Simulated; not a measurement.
**Molecular dynamics of C2H6STe**

Input file:

```yaml
crystal:
  periodic: [false, false, false]
  atoms:
    - { symbol: C, position_ang: [-0.401631, 1.129495, 0.014962] }
    - { symbol: C, position_ang: [-0.076602, -0.320265, -0.04456] }
    - { symbol: S, position_ang: [1.538589, -0.554425, -0.861585] }
    - { symbol: Te, position_ang: [0.050051, -1.131993, 1.980678] }
    - { symbol: H, position_ang: [0.352675, 1.770469, 0.538326] }
    - { symbol: H, position_ang: [-0.504809, 1.507082, -1.000535] }
    - { symbol: H, position_ang: [-1.371282, 1.273914, 0.533375] }
    - { symbol: H, position_ang: [-0.842474, -0.828964, -0.600297] }
    - { symbol: H, position_ang: [1.117027, -0.247653, -2.096632] }
    - { symbol: H, position_ang: [0.822774, -2.567206, 1.64863] }
basis:
  gaussian: { orbitals: def2-SVP }
hamiltonian:
  xc: hf
md:
  timestep: 0.5
  n_steps: 266
  ensemble: nvt_langevin
  temperature: 700.0
  initial_velocities: maxwell_boltzmann
  seed: 788647
  friction: 0.05
```

Launched with:

```bash
$ dft run input.yaml --threads 2 --pin off --max-ram 3072MiB --backend cpu --events-out ev --progress --plain --runs-dir out
```

It goes on from the last frame of an earlier run, with new velocities.

Output, in part (one step line in 9, the closing report, with atoms numbered from 0):

```
md step     0: t =     0.00 fs  T =   630.0 K  F+E_penalty+E_count = -20232.77954672 eV  E_kin = 0.814338 eV  (37 SCF iters)
md step     9: t =     4.50 fs  T =   428.3 K  F+E_penalty+E_count = -20232.59792989 eV  E_kin = 0.553682 eV  (35 SCF iters)
md step    18: t =     9.00 fs  T =   378.8 K  F+E_penalty+E_count = -20232.50767815 eV  E_kin = 0.489680 eV  (35 SCF iters)
md step    27: t =    13.50 fs  T =   583.2 K  F+E_penalty+E_count = -20232.50777322 eV  E_kin = 0.753883 eV  (35 SCF iters)
md step    36: t =    18.00 fs  T =   400.1 K  F+E_penalty+E_count = -20232.46400092 eV  E_kin = 0.517110 eV  (36 SCF iters)
md step    45: t =    22.50 fs  T =   458.2 K  F+E_penalty+E_count = -20232.32775956 eV  E_kin = 0.592305 eV  (34 SCF iters)
md step    54: t =    27.00 fs  T =   521.1 K  F+E_penalty+E_count = -20232.23631709 eV  E_kin = 0.673515 eV  (35 SCF iters)
md step    63: t =    31.50 fs  T =   713.1 K  F+E_penalty+E_count = -20232.47535828 eV  E_kin = 0.921713 eV  (35 SCF iters)
md step    72: t =    36.00 fs  T =   547.3 K  F+E_penalty+E_count = -20232.13289000 eV  E_kin = 0.707437 eV  (35 SCF iters)
md step    81: t =    40.50 fs  T =   661.5 K  F+E_penalty+E_count = -20232.37718237 eV  E_kin = 0.855084 eV  (35 SCF iters)
md step    90: t =    45.00 fs  T =   582.8 K  F+E_penalty+E_count = -20232.33265181 eV  E_kin = 0.753379 eV  (35 SCF iters)
md step    99: t =    49.50 fs  T =   526.9 K  F+E_penalty+E_count = -20232.07328826 eV  E_kin = 0.681116 eV  (38 SCF iters)
md step   108: t =    54.00 fs  T =   402.6 K  F+E_penalty+E_count = -20232.00224653 eV  E_kin = 0.520422 eV  (38 SCF iters)
md step   117: t =    58.50 fs  T =   553.8 K  F+E_penalty+E_count = -20231.84040155 eV  E_kin = 0.715864 eV  (36 SCF iters)
md step   126: t =    63.00 fs  T =   579.9 K  F+E_penalty+E_count = -20232.01242439 eV  E_kin = 0.749561 eV  (36 SCF iters)
md step   135: t =    67.50 fs  T =   621.1 K  F+E_penalty+E_count = -20232.05049824 eV  E_kin = 0.802851 eV  (35 SCF iters)
md step   144: t =    72.00 fs  T =   513.8 K  F+E_penalty+E_count = -20232.22282315 eV  E_kin = 0.664130 eV  (35 SCF iters)
md step   153: t =    76.50 fs  T =   854.7 K  F+E_penalty+E_count = -20232.27694868 eV  E_kin = 1.104733 eV  (34 SCF iters)
md step   162: t =    81.00 fs  T =   626.9 K  F+E_penalty+E_count = -20232.36655434 eV  E_kin = 0.810309 eV  (37 SCF iters)
md step   171: t =    85.50 fs  T =   626.0 K  F+E_penalty+E_count = -20232.45337173 eV  E_kin = 0.809182 eV  (35 SCF iters)
md step   180: t =    90.00 fs  T =   735.4 K  F+E_penalty+E_count = -20232.28086956 eV  E_kin = 0.950538 eV  (35 SCF iters)
md step   189: t =    94.50 fs  T =   554.9 K  F+E_penalty+E_count = -20232.20472372 eV  E_kin = 0.717320 eV  (36 SCF iters)
md step   198: t =    99.00 fs  T =   599.2 K  F+E_penalty+E_count = -20232.16584085 eV  E_kin = 0.774566 eV  (36 SCF iters)
md step   207: t =   103.50 fs  T =   695.8 K  F+E_penalty+E_count = -20232.08011379 eV  E_kin = 0.899417 eV  (36 SCF iters)
md step   216: t =   108.00 fs  T =   777.9 K  F+E_penalty+E_count = -20232.12950991 eV  E_kin = 1.005561 eV  (36 SCF iters)
md step   225: t =   112.50 fs  T =   669.0 K  F+E_penalty+E_count = -20232.04089959 eV  E_kin = 0.864696 eV  (36 SCF iters)
md step   234: t =   117.00 fs  T =   620.3 K  F+E_penalty+E_count = -20231.99344379 eV  E_kin = 0.801807 eV  (38 SCF iters)
md step   243: t =   121.50 fs  T =   956.8 K  F+E_penalty+E_count = -20232.08019856 eV  E_kin = 1.236709 eV  (34 SCF iters)
md step   252: t =   126.00 fs  T =   713.6 K  F+E_penalty+E_count = -20231.80177432 eV  E_kin = 0.922382 eV  (38 SCF iters)
md step   261: t =   130.50 fs  T =   659.8 K  F+E_penalty+E_count = -20232.17077485 eV  E_kin = 0.852862 eV  (38 SCF iters)
md step   266: t =   133.00 fs  T =   620.1 K  F+E_penalty+E_count = -20232.40685177 eV  E_kin = 0.801529 eV  (38 SCF iters)
Total energy: -20232.40685177 eV, -743.5272377845 hartree
Atom 0 at    -0.586105     1.124566     0.214101 Å, force     0.548583     1.053557    -1.437330 eV/Å
Atom 1 at    -0.144849    -0.401964     0.020527 Å, force    -1.429444     1.598477     1.278203 eV/Å
Atom 2 at     1.374012    -0.666158    -0.887086 Å, force    -0.132166     0.128567    -0.795981 eV/Å
Atom 3 at     0.215635    -1.152052     2.067632 Å, force    -0.206479    -0.077569    -0.395773 eV/Å
Atom 4 at     0.237140     1.864453     0.610840 Å, force    -1.635630    -2.073723    -0.076036 eV/Å
Atom 5 at    -0.808996     1.639617    -0.771922 Å, force     0.204388    -1.055156     0.722865 eV/Å
Atom 6 at    -1.562541     1.171888     0.757892 Å, force     1.172648     0.058431     0.009995 eV/Å
Atom 7 at    -1.015253    -1.010273    -0.357822 Å, force     1.149700     0.797121     0.290017 eV/Å
Atom 8 at     0.887221    -0.292021    -2.088295 Å, force     0.258744    -0.070285     0.147546 eV/Å
Atom 9 at    -0.126621    -2.653131     1.510636 Å, force     0.069656    -0.359421     0.256494 eV/Å
Dipole moment:    -0.326788     0.135304    -0.194397 e Å
```

The run went to its last step. A run of 0.13 ps of so small a system gives no equilibrium averages.

The same pairs are bonded in the first frame and the last. Pairs count as bonded within 1.25 times the sum of covalent radii (0.12 Å more for H–H).

Last frame:

```xyz
10
Properties=species:S:1:pos:R:3
C -0.586 1.125 0.214
C -0.145 -0.402 0.021
S 1.374 -0.666 -0.887
Te 0.216 -1.152 2.068
H 0.237 1.865 0.611
H -0.809 1.640 -0.772
H -1.562 1.172 0.758
H -1.015 -1.010 -0.358
H 0.887 -0.292 -2.088
H -0.127 -2.653 1.511
```

Time of the run: 12 min on 2 threads of Arm Neoverse N1, with other jobs on the host, peak memory 0.23 GiB.
